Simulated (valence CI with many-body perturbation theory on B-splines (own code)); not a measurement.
At70+: calculated level list

Level of theory: valence CI with perturbative core correlation (CI+MBPT): five valence electrons over a frozen Dirac-Fock core [Ne], a basis of 9 s, 9 p, 8 d, 6 f, 3 g, 1 h functions for each j, with the one-electron correlation potential Σ1 (screened to all orders), the two-electron term Σ2, the three-electron term Σ3, Breit, model QED; selected single and double excitations, second order for the rest, scaled by the run's own slope (own B-spline code, finite nucleus).

No measured spectrum was set against this ion. As an estimate, large intervals hold to a few tenths of a per cent, small ones and those within an open d or f shell to about a per cent. Among the levels kept, up to 1200 cm⁻¹ of a level comes from second order outside the variational space, and about a tenth of that is noise between levels of different J, which matters for small intervals.

Levels 1 to 32 of 32, with energies above the lowest level, (3s^2 3p1/2^2 3p3/2) J=3/2. "Leading %" is the weight of the configuration and term that name the level; weights of strongly mixed levels are sums over their largest components and can fall short, so below about 35 % the name and the second component can differ from the true leading terms, or belong to a minority configuration. In the jj column 3d3/2^4 stands for four electrons in 3d with j = 3/2. Lifetimes count E1, E2, E3, M1 and M2 decay at the calculated energies, and are blank where another channel may lead or the interval is too uncertain; long ones can be off by a factor of two.

| No. | Configuration | Term | J | E (eV) | Leading % | Lifetime | Leading jj |
| --- | --- | --- | --- | --- | --- | --- | --- |
| 1 | 3s²3p³ | ²P° | 3/2 | 0.0 | 49 |  | 3s^2 3p1/2^2 3p3/2 (100 %) |
| 2 | 3s²3p²3d | ²D | 3/2 | 274.8 | 42 | 54.6 ps | 3s^2 3p1/2^2 3d3/2 (100 %) |
| 3 | 3s²3p²3d | ²D | 5/2 | 445.9 | 35 | 1.92 ps | 3s^2 3p1/2^2 3d5/2 (99 %) |
| 4 | 3s²3p³ | ⁴S° | 3/2 | 680.4 | 55 | 339 ps | 3s^2 3p1/2 3p3/2^2 (99 %) |
| 5 | 3s²3p³ | ²D° | 5/2 | 694.0 | 99 | 582 ps | 3s^2 3p1/2 3p3/2^2 (99 %) |
| 6 | 3s²3p³ | ²P° | 1/2 | 712.5 | 99 | 581 ps | 3s^2 3p1/2 3p3/2^2 (99 %) |
| 7 | 3s3p⁴ | ⁴P | 5/2 | 899.9 | 65 | 924 fs | 3s 3p1/2^2 3p3/2^2 (94 %) |
| 8 | 3s3p⁴ | ²P | 3/2 | 932.2 | 30 | 449 fs | 3s 3p1/2^2 3p3/2^2 (59 %) |
| 9 | 3s3p⁴ | ²S | 1/2 | 937.2 | 53 | 498 fs | 3s 3p1/2^2 3p3/2^2 (81 %) |
| 10 | 3s²3p²3d | ⁴F | 5/2 | 951.3 | 47 | 70.3 ps | 3s^2 3p1/2 3p3/2 3d3/2 (99 %) |
| 11 | 3s²3p²3d | ⁴D | 1/2 | 955.8 | 78 | 56.3 ps | 3s^2 3p1/2 3p3/2 3d3/2 (98 %) |
| 12 | 3s²3p²3d | ⁴F | 3/2 | 956.9 | 29 | 976 fs | 3s^2 3p1/2 3p3/2 3d3/2 (88 %) |
| 13 | 3s²3p²3d | ²G | 7/2 | 965.7 | 55 | 337 ps | 3s^2 3p1/2 3p3/2 3d3/2 (99 %) |
| 14 | 3s²3p²3d | ²D | 5/2 | 1002.4 | 37 | 102 fs | 3s^2 3p1/2 3p3/2 3d3/2 (95 %) |
| 15 | 3s²3p²3d | ²P | 1/2 | 1016.7 | 34 | 72.4 fs | 3s^2 3p1/2 3p3/2 3d3/2 (85 %) |
| 16 | 3s²3p²3d | ²D | 3/2 | 1019.3 | 25 | 49.1 fs | 3s^2 3p1/2 3p3/2 3d3/2 (72 %) |
| 17 | 3s²3p²3d | ⁴D | 7/2 | 1106.1 | 48 | 268 ps | 3s^2 3p1/2 3p3/2 3d5/2 (100 %) |
| 18 | 3s²3p²3d | ²G | 9/2 | 1121.1 | 64 | 13.2 ns | 3s^2 3p1/2 3p3/2 3d5/2 (100 %) |
| 19 | 3s²3p²3d | ²P | 3/2 | 1122.3 | 46 | 2.18 ps | 3s^2 3p1/2 3p3/2 3d5/2 (98 %) |
| 20 | 3s²3p²3d | ²F | 5/2 | 1126.4 | 39 | 2.68 ps | 3s^2 3p1/2 3p3/2 3d5/2 (99 %) |
| 21 | 3s²3p²3d | ²D | 5/2 | 1147.4 | 40 | 772 fs | 3s^2 3p1/2 3p3/2 3d5/2 (97 %) |
| 22 | 3s²3p²3d | ²F | 7/2 | 1150.7 | 66 | 1.04 ps | 3s^2 3p1/2 3p3/2 3d5/2 (98 %) |
| 23 | 3s²3p²3d | ²D | 3/2 | 1161.2 | 60 | 1.42 ps | 3s^2 3p1/2 3p3/2 3d5/2 (99 %) |
| 24 | 3s²3p²3d | ²P | 1/2 | 1165.2 | 55 | 1.03 ps | 3s^2 3p1/2 3p3/2 3d5/2 (98 %) |
| 25 | 3s3p³3d | ⁴D° | 5/2 | 1170.4 | 29 | 13.3 ps | 3s 3p1/2^2 3p3/2 3d3/2 (97 %) |
| 26 | 3s3p³3d | ⁴D° | 3/2 | 1172.7 | 28 | 4.01 ps | 3s 3p1/2^2 3p3/2 3d3/2 (97 %) |
| 27 | 3s3p³3d | ⁴P° | 1/2 | 1175.9 | 47 | 12.9 ps | 3s 3p1/2^2 3p3/2 3d3/2 (98 %) |
| 28 | 3s3p³3d | ²F° | 7/2 | 1183.8 | 25 | 11.8 ps | 3s 3p1/2^2 3p3/2 3d3/2 (97 %) |
| 29 | 3s3p³3d | ²D° | 3/2 | 1204.3 | 20 | 529 fs | 3s 3p1/2^2 3p3/2 3d3/2 (83 %) |
| 30 | 3s3p³3d | ²F° | 5/2 | 1214.2 | 18 | 368 fs | 3s 3p1/2^2 3p3/2 3d3/2 (65 %) |
| 31 | 3s3p³3d | ⁴D° | 1/2 | 1221.4 | 40 | 246 fs | 3s 3p1/2^2 3p3/2 3d3/2 (85 %) |
| 32 | 3s²3p3d² | ⁴G° | 5/2 | 1246.2 | 33 | 121 fs | 3s^2 3p1/2 3d3/2^2 (64 %) |

The ionisation energy to 3s²3p² ³P0 of the next ion comes out as 8478.7 eV (NIST: 8480 ± 60 eV (theoretical)). All 32 levels together are meant to be complete up to 1270.3 eV.

The calculation behind this needed 38 s of wall time on one thread of Arm Neoverse V1. The host was shared with other jobs.
